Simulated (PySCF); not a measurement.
A series of related molecules.

All values: PBE0/pcSseg-1 (PySCF) at GFN2-xTB geometries, gas phase, one conformer each.

(1) Rank by the highest IAO charge on any atom, highest value first.
A. `CC[Si@@](N)(S)N[SiH2]C`
B. `C[SiH2]N[Si@](N)(S)N(C)C`
C. `S[Si@@H](N[SiH2]C)N`
D. `C[SiH2]N[Si](N)(S)S`

(2) Rank by HOMO energy, highest first.
A. `CC[Si@@](N)(S)N[SiH2]C`
B. `C[SiH2]N[Si@](N)(S)N(C)C`
C. `C=CC[Si@@](N)(S)N[SiH2]C`

Answers

(1) B (+1.242 e), A (+1.176 e), D (+1.089 e), C (+1.065 e).

(2) B (-6.33 eV), C (-6.83 eV), A (-7.06 eV).

All values together:

| SMILES | change | formula | μ (D) | HOMO (eV) | LUMO (eV) | lowest IAO charge (e) | highest IAO charge (e) | lowest Hirshfeld charge (e) | highest Hirshfeld charge (e) |
| --- | --- | --- | --- | --- | --- | --- | --- | --- | --- |
| C[SiH2]N[Si@@H](N)S | parent | CH10N2SSi2 | 2.04 | -7.14 | 0.65 | -0.946 (N) | +1.065 (Si) | -0.333 (N) | +0.389 (Si) |
| C[SiH2]N[Si@](N)(S)N(C)C | H on Si replaced by NMe2 | C3H15N3SSi2 | 2.11 | -6.33 | 0.63 | -0.955 (N) | +1.242 (Si) | -0.340 (N) | +0.431 (Si) |
| C=CC[Si@@](N)(S)N[SiH2]C | H on Si replaced by allyl | C4H14N2SSi2 | 2.68 | -6.83 | 0.25 | -0.952 (N) | +1.181 (Si) | -0.337 (N) | +0.418 (Si) |
| C[SiH2]N[Si](N)(S)S | H on Si replaced by SH | CH10N2S2Si2 | 2.18 | -7.03 | 0.24 | -0.959 (N) | +1.089 (Si) | -0.341 (N) | +0.381 (Si) |
| CC[Si@@](N)(S)N[SiH2]C | H on Si replaced by C2H5 | C3H14N2SSi2 | 2.54 | -7.06 | 0.73 | -0.950 (N) | +1.176 (Si) | -0.336 (N) | +0.417 (Si) |

Conformers: `[CH3:1][SiH2:2][NH:3][Si@@H:4]([NH2:5])[SH:6]` with C1–Si2–N3–Si4 -65°, Si2–N3–Si4–N5 -57°, N3–Si4–N5–H 155° and -60°, N3–Si4–S6–H 42°; `[CH3:1][SiH2:2][NH:3][Si@:4]([NH2:5])([SH:6])[N:7]([CH3:8])[CH3:9]` with C1–Si2–N3–Si4 -58°, Si2–N3–Si4–N5 -170°, N3–Si4–N5–H 53° and -172°, N3–Si4–S6–H 76°, N3–Si4–N7–C8 -63°; `[CH2:1]=[CH:2][CH2:3][Si@@:4]([NH2:5])([SH:6])[NH:7][SiH2:8][CH3:9]` with C1–C2–C3–Si4 -101°, C2–C3–Si4–N5 -56°, C3–Si4–N5–H -65° and 153°, C3–Si4–S6–H -32°, C3–Si4–N7–Si8 -34°; `[CH3:1][SiH2:2][NH:3][Si:4]([NH2:5])([SH:6])[SH:7]` with C1–Si2–N3–Si4 -170°, Si2–N3–Si4–N5 79°, N3–Si4–N5–H 79° and -64°, N3–Si4–S6–H 68°, N3–Si4–S7–H -177°; `[CH3:1][CH2:2][Si@@:3]([NH2:4])([SH:5])[NH:6][SiH2:7][CH3:8]` with C1–C2–Si3–N4 -55°, C2–Si3–N4–H 162° and -58°, C2–Si3–S5–H -61°, C2–Si3–N6–Si7 -33°, Si3–N6–Si7–C8 176°.

Give the shifts from the parent, `C[SiH2]N[Si@@H](N)S`.

```json
{"SMILES": "C[SiH2]N[Si@](N)(S)N(C)C", "change in μ (D)": "+0.07", "change in HOMO (eV)": "+0.81", "change in LUMO (eV)": "-0.02"}
{"SMILES": "C=CC[Si@@](N)(S)N[SiH2]C", "change in μ (D)": "+0.64", "change in HOMO (eV)": "+0.31", "change in LUMO (eV)": "-0.40"}
{"SMILES": "C[SiH2]N[Si](N)(S)S", "change in μ (D)": "+0.14", "change in HOMO (eV)": "+0.11", "change in LUMO (eV)": "-0.41"}
{"SMILES": "CC[Si@@](N)(S)N[SiH2]C", "change in μ (D)": "+0.50", "change in HOMO (eV)": "+0.08", "change in LUMO (eV)": "+0.08"}
```

Run times: 5 timed runs behind this (PBE0/pcSseg-1 NMR shielding; inputs of 16 to 24 atoms) took 56 s to 2.3 min of wall time each (median 76 s), on one thread of Arm Neoverse N1 or Arm Neoverse V2. The hosts were shared, so the times are rough.
